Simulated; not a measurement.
Bh I, configuration [Rn] 5f13 6d6 7s2 (not the ground configuration).

Calculated with a radial shooting solver on a logarithmic mesh with Libxc functionals: scalar-relativistic Kohn-Sham, PBE, spin-unpolarised, spherical densities, finite nucleus; Fermi nuclear charge, rms radius 5.97 fm (estimated from 0.836 A^(1/3) + 0.57 fm).

Energy parts (eV):
| part | energy |
|---|---|
| total | -1128688.77 |
| kinetic | 1439536.54 |
| electron-nucleus | -2958776.64 |
| Hartree | 407550.06 |
| exchange-correlation | -16998.74 |

Orbitals (lengths in bohr, moments of r in powers of bohr; <r^-3> diverges for s and p1/2; r(max) is where P^2 peaks):
orbital  occ.  eigenvalue (eV)  <r^-3>   <1/r>    r(max)      <r>
1s          2        -169871.1       -   166.8  0.005940  0.01069
2s          2        -33824.23       -   39.42   0.03748  0.04483
2p          6        -26218.22   93240   29.47   0.03389  0.04412
3s          2        -8947.968       -   14.21    0.1077   0.1165
3p          6        -6903.265   24050   11.50    0.1147   0.1247
3d         10        -5536.410    2257   10.43   0.09468   0.1146
4s          2        -2488.312       -   6.229    0.2386   0.2489
4p          6        -1825.125    6833   5.192    0.2632   0.2757
4d         10        -1304.295   600.6   4.662    0.2657   0.2846
4f         14        -802.3531   140.4   4.314    0.2250   0.2719
5s          2        -615.3038       -   2.928    0.4789   0.4963
5p          6        -397.6954    1877   2.436    0.5428   0.5689
5d         10        -212.3293   143.1   2.070    0.5995   0.6469
6s          2        -101.4673       -   1.295    0.9698    1.043
6p          6         -46.3472   336.2  0.9968     1.176    1.310
5f         13         -41.8014   22.19   1.598    0.6820   0.8163
7s          2          -7.4954       -  0.4477     2.388    2.825
6d          6          -5.2657   11.86  0.6204     1.610    2.100

The highest occupied level is 6d at -5.266 eV. Summed over all electrons, <r^2> = 84.40 bohr^2, which gives a Langevin (diamagnetic) susceptibility term of -66.8 x 10^-6 cm^3/mol. The electron density at the nucleus is 2.567e+07 e/bohr^3 (large components only).

The run behind this took 0.17 s (wall time) on one thread (processor not recorded).
